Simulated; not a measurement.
Results of a calculation; reference values are marked as such.
All-electron atom: Mc in [Rn] 5f14 6d10 7s2 7p3 (a chosen configuration; the ground configuration is not known). Level of theory: non-relativistic Kohn-Sham, r2SCAN, spin-unpolarised, spherical densities, point nucleus; meta-GGA in the generalised Kohn-Sham scheme; relativity is left out, which matters for an element this heavy (a radial shooting solver on a logarithmic mesh with Libxc functionals).

Local quantities along the radius. ELF = 1/(1 + alpha^2) is the electron localisation function; alpha = (tau - tau_W)/tau_unif compares the Pauli kinetic energy density with that of the uniform gas; 4 pi r^2 rho is in e/bohr.

r (bohr)     ELF    alpha  4 pi r^2 rho
0.0005125  0.999  0.02474         3.244
0.0007058  0.999  0.02626         5.885
0.0009797  0.999  0.02858         10.65
0.001349   0.999  0.03204         18.55
0.001858   0.999  0.03753         31.30
0.002559   0.998  0.04667         50.55
0.003524   0.996  0.06304         76.89
0.004892   0.991  0.09637         108.6
0.006736   0.972   0.1690         136.5
0.009277   0.891   0.3490         150.4
0.01278    0.617   0.7879         146.7
0.01774    0.348    1.368         142.8
0.02442    0.449    1.108         168.5
0.03363    0.679   0.6882         212.8
0.04632    0.617   0.7871         218.7
0.06379    0.398    1.229         198.5
0.08855    0.578   0.8538         223.3
0.1219     0.583   0.8457         209.3
0.1679     0.384    1.267         170.2
0.2313     0.692   0.6677         180.8
0.321      0.381    1.273         98.13
0.4421     0.511   0.9783         80.72
0.6088     0.663   0.7133         70.01
0.8384     0.324    1.443         32.31
1.155      0.661   0.7166         22.69
1.603      0.515   0.9699         10.59
2.207      0.267    1.655         3.969
3.04       0.596   0.8234         2.103
4.186      0.623   0.7778        0.8358
5.811      0.200    1.997        0.1568
8.003      0.012    9.213       0.01268
11.02      0.000    77.99     0.0003580

On this mesh the ELF has minima near r = 0.018, 0.064, 0.17, 0.38, 0.84, 2.2 bohr, which separate the shells, and maxima near 0.039 (0.69), 0.10 (0.65), 0.23 (0.69), 0.52 (0.71), 1.4 (0.67), 3.6 (0.68).

Time and hardware: the run behind this took 0.14 s (wall time) on one thread of Arm Neoverse V2. The host was shared with other jobs.
